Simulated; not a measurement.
Starting geometry of a relaxation: [disilazane]+ (intended: bonds 1 H–N, 6 H–Si, 2 N–Si), positions of N2 and Si3 exchanged.

```xyz
10

Si     1.5056    -0.2734     0.3625
N     -1.5227     0.3758    -0.1147
Si     0.0713    -0.1020    -0.5914
H      2.5999    -0.4186    -0.5979
H      1.6281     0.9379     1.1690
H      1.4494    -1.4502     1.2392
H      0.1006    -0.6061    -1.4630
H     -2.2031    -0.6672     0.6635
H     -2.2477     0.6206    -1.3619
H     -1.3814     1.5831     0.6947
```
Charge +1, spin multiplicity 2.

Describe the outcome of relaxing it with PBE0/def2-TZVP, unrestricted.

After 14 energy evaluations the energy has fallen by 342.7 kcal/mol and it rearranges. Against the start: Newly counted as bonds: N2–H8 (1.47 → 1.02 Å), N2–H9 (1.46 → 1.02 Å), N2–H10 (1.46 → 1.02 Å). The end point (C1): minimum.

Final geometry:
```xyz
10

Si     1.7445    -0.2225     0.5337
N     -1.6265     0.4252    -0.1175
Si     0.0375     0.1445    -1.0481
H      2.9529    -0.4395    -0.2904
H      1.8100     1.0077     1.3552
H      1.3650    -1.4100     1.3388
H     -0.4064    -0.9500    -1.9478
H     -1.9258    -0.4011     0.4046
H     -2.3767     0.6466    -0.7748
H     -1.5746     1.1990     0.5463
```

The intended structure (bonds 1 H–N, 6 H–Si, 2 N–Si) lies 15.8 kcal/mol higher at this level. At the end point <S²> = 0.75. Bonds are judged by distance (1.2 times the sum of covalent radii, 1.32 for bridging hydrogen, 1.5 where pieces are held stiffly; atoms across a flat four-ring of two O, N, S or halogen bridges, and doubly bridged s-block atoms, are not joined).
